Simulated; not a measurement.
The actinium ion Ac40+, configuration [Kr] 4d10 4f3.

Method: Dirac Kohn-Sham, PBE, spin-unpolarised, spherical densities, point nucleus; open shells are shared between the two j in proportion to 2j + 1; computed with a radial shooting solver on a logarithmic mesh with Libxc functionals.

Energy parts (eV):
| part | energy |
|---|---|
| total | -675961.15 |
| kinetic | 820283.42 |
| electron-nucleus | -1652675.37 |
| Hartree | 166862.73 |
| exchange-correlation | -10431.92 |

Orbitals (lengths in bohr, moments of r in powers of bohr):
orbital     occ.  eigenvalue (eV)       <r^4>  <1/r>      <r>
1s1/2          2        -108535.8   2.327e-07  116.1  0.01431
2s1/2          2        -21353.47  0.00003213  29.12  0.05941
2p1/2          2        -20623.78  0.00001858  29.01  0.04832
2p3/2          4        -17372.25  0.00003334  21.93  0.05815
3s1/2          2        -6538.079    0.001120  10.68   0.1539
3p1/2          2        -6211.094   0.0009551  10.57   0.1448
3p3/2          4        -5460.147    0.001448  8.709   0.1621
3d3/2          4        -4942.386   0.0009200  8.595   0.1401
3d5/2          6        -4787.400    0.001037  8.210   0.1452
4s1/2          2        -2702.045     0.01902  4.834   0.3212
4p1/2          2        -2556.420     0.01890  4.740   0.3179
4p3/2          4        -2334.608     0.02628  4.110   0.3465
4d3/2          4        -2104.866     0.02505  3.972   0.3368
4d5/2          6        -2060.588     0.02732  3.841   0.3448
4f5/2    1.28571        -1776.968     0.02121  3.643   0.3180
4f7/2    1.71429        -1764.095     0.02201  3.595   0.3215
5s1/2          0        -1448.383      0.1856  2.598   0.5773
5p1/2          0        -1381.265      0.1958  2.539   0.5827
5p3/2          0        -1295.940      0.2513  2.292   0.6211

The highest occupied level is 4f7/2 at -1764.1 eV. Summed over all electrons, <r^2> = 3.189 bohr^2, which gives a Langevin (diamagnetic) susceptibility term of -2.53 x 10^-6 cm^3/mol. The density falls to 0.001 e/bohr^3 at r = 0.99 bohr. For comparison, the ionisation energy in NIST's Atomic Spectra Database is 1820 eV (theoretical). In exact Kohn-Sham theory the highest level is minus the ionisation energy, but local and semilocal functionals leave it too shallow, through self-interaction and a potential that decays too fast; potentials with the right tail come closer.

Beside tabulated values, note that spin-unpolarised runs miss the spin-polarisation part of the exchange energy of open shells.

Cost: the calculation behind this needed 0.18 s of wall time on one thread (processor not recorded).
